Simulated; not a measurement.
Reactions of FGeH6NSi (`[NH2][GeH]([F])[SiH3]`).

Calculated with an electronic-structure code (gas phase, PBE0-D4/def2-TZVP geometries, no zero-point term in ΔE). CCSD(T)/CBS adds triple-zeta CCSD(T) − MP2 to the extrapolated MP2 energy (def2 sets, frozen cores). This one scheme is used for every species. DFT in def2-TZVPP. Elements past krypton have def2 core potentials. For Ge, Te outer-core shells are correlated without core-valence functions, which leaves a few kJ/mol of doubt a bond. Scalar relativity is left out up to krypton. Each species was taken in one conformer, which may not be the lowest.

```tsv
reaction	CCSD/CBS(def2) (kcal/mol)	PBE-D4 (kcal/mol)	CCSD(T)/CBS(def2) (kcal/mol)
`[NH2][GeH]([F])[SiH3]` + `F[C@H]1O[C@@H]1Cl` → `[NH2][GeH]([F])[Cl]` + `F[C@H]1O[C@H]1[SiH3]`	-27.8	-22.4	-27.2
`[NH2][GeH]([F])[SiH3]` + `CF` → `F[CH2][GeH]([F])[SiH3]` + NH₃	11.5	9.7	11.3
`[NH2][GeH]([F])[SiH3]` + H₂O → `[NH2][GeH]([OH])[F]` + SiH₄	-8.2	-4.6	-7.8
`[NH2][GeH]([F])[SiH3]` + `CBCl` → `CB([SiH3])Cl` + `[NH2][GeH2][F]`	7.8	7.7	7.6
`[NH2][GeH]([F])[SiH3]` + CH₄ → `[CH3][GeH]([F])[SiH3]` + NH₃	7.2	7.1	7.2
`[NH2][GeH]([F])[SiH3]` + `OB(O)[TeH]` → `OB(O)[Te][SiH3]` + `[NH2][GeH2][F]`	-13.0	-11.4	-13.2
`[NH2][GeH]([F])[SiH3]` + `CC[Si]O` → `CC[Si]O[SiH3]` + `[NH2][GeH2][F]`	-20.1	-13.3	-19.3
`[NH2][GeH]([F])[SiH3]` + `CS[SiH2][SiH2]N` → `C[S][GeH]([NH2])[F]` + `N[SiH2][SiH2][SiH3]`	3.2	2.9	3.2
`[NH2][GeH]([F])[SiH3]` + `O[SiH2]N[SiH2]Cl` → `[OH][GeH]([F])[SiH3]` + `N[SiH2]N[SiH2]Cl`	5.9	5.1	5.9
`[NH2][GeH]([F])[SiH3]` + `O[Si](F)(F)F` → `[NH2][GeH]([OH])[F]` + `F[Si](F)(F)[SiH3]`	21.6	18.5	21.2
```

Largest T1 diagnostic: 0.013, for `CC[Si]O`.

Wall-clock times of runs on species here (3 to 14 atoms): PBE-D4/def2-TZVPP single point (27 runs), 0.25 to 5 s each on 2 to 4 threads, plus one NVIDIA H100 GPU for one of the runs; PBE0-D4/def2-TZVP vibrational analysis (19 runs), 0.8 s to 7.9 min each on 2 to 4 threads. They ran on various AMD EPYC, Arm Neoverse and Intel Xeon processors (where recorded). Some hosts and some GPUs were shared with other jobs. The program was a development build.
